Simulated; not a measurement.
All-electron atom: Hs13+ in [Rn] 5f8 6d1 (not the ground configuration).

Calculated with a radial shooting solver on a logarithmic mesh with Libxc functionals: scalar-relativistic Kohn-Sham, BLYP, spin-polarised, spherical densities, finite nucleus; open shells are filled with parallel spins first (spin-orbit coupling, left out, can overturn this in heavy ions); Fermi nuclear charge, rms radius 5.97 fm (estimated from 0.836 A^(1/3) + 0.57 fm).

Energy parts (hartree):
part                        energy
total                  -42471.2276
kinetic                 54567.8230
electron-nucleus      -110803.9814
Hartree                 14391.9111
exchange-correlation     -626.9804

Orbitals (lengths in bohr, moments of r in powers of bohr; r(90%) holds 90 % of the orbital's charge):
orbital,occ.,eigenvalue (hartree),<r^4>,r(90%)
1s down,1,-6409.080,7.842e-08,0.0199
1s up,1,-6409.080,7.842e-08,0.0199
2s up,1,-1289.374,9.793e-06,0.0696
2s down,1,-1289.369,9.793e-06,0.0696
2p up,3,-995.7860,0.00001107,0.0717
2p down,3,-995.7804,0.00001107,0.0717
3s up,1,-349.1087,0.0003466,0.169
3s down,1,-349.0471,0.0003465,0.169
3p up,3,-270.3161,0.0004871,0.185
3p down,3,-270.2481,0.0004870,0.185
3d up,5,-218.6225,0.0003888,0.175
3d down,5,-218.5664,0.0003887,0.175
4s up,1,-104.4072,0.006514,0.350
4s down,1,-104.3661,0.006514,0.350
4p up,3,-78.83596,0.01015,0.391
4p down,3,-78.80226,0.01014,0.391
4d up,5,-59.14226,0.01234,0.413
4d down,5,-59.10345,0.01231,0.413
4f up,7,-40.33816,0.01149,0.407
4f down,7,-40.27783,0.01145,0.407
5s up,1,-33.01751,0.09522,0.681
5s down,1,-32.84535,0.09465,0.680
5p up,3,-24.50335,0.1644,0.781
5p down,3,-24.29595,0.1639,0.781
5d up,5,-17.32229,0.2706,0.888
5d down,5,-17.10360,0.2713,0.889
6s up,1,-12.19919,1.324,1.31
6s down,1,-12.03931,1.345,1.32
5f up,7,-10.56398,0.5457,1.06
5f down,1,-10.35120,0.5570,1.07
6p up,3,-9.52279,2.484,1.54
6p down,3,-9.39520,2.537,1.55
6d up,1,-7.14538,4.925,1.83
6d down,0,-7.04595,5.084,1.84

The highest occupied level is 6d up at -194.44 eV. The density falls to 0.001 e/bohr^3 at r = 2.41 bohr. Summed over all electrons, <r^2> = 26.69 bohr^2, which gives a Langevin (diamagnetic) susceptibility term of -21.1 x 10^-6 cm^3/mol. The electron density at the nucleus is 2.822e+07 e/bohr^3 (large components only). Spin moment in Bohr magnetons: 7.

Timing: the run behind this took 0.36 s on one thread (processor not recorded).
